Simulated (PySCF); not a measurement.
Computed with B3LYP-D3(BJ)/def2-TZVP // B3LYP-D3(BJ)/def2-SVP (PySCF). All species are isolated molecules in the gas phase. One relaxed conformer stands for a flexible species; it need not be the lowest. B3LYP has the VWN-RPA correlation part, as in Gaussian. Delta-SCF ions had no search for a lower state. Excitations are Tamm–Dancoff values on a coarser integration grid. The basis has no diffuse functions, so Rydberg states are missing or too high.

Reference species (SMILES): `BC1(B)CCCCC1` (neutral, multiplicity 1).

* **S1 oscillator strength**: 0.008
* **S1 excitation (TDA)**: 4.14 eV
* **vertical ionisation energy (Delta-SCF)**: 9.70 eV

Changed species: `B[C@@H]1CCC[C@@H](B)C1`.

Q: Predict the effect on the S1 oscillator strength, S1 excitation (TDA) and vertical ionisation energy (Delta-SCF).

A: the S1 oscillator strength hardly moves; the S1 excitation (TDA) rises by 0.94 eV, to 5.08 eV; the vertical ionisation energy (Delta-SCF) rises by 0.05 eV, to 9.75 eV.
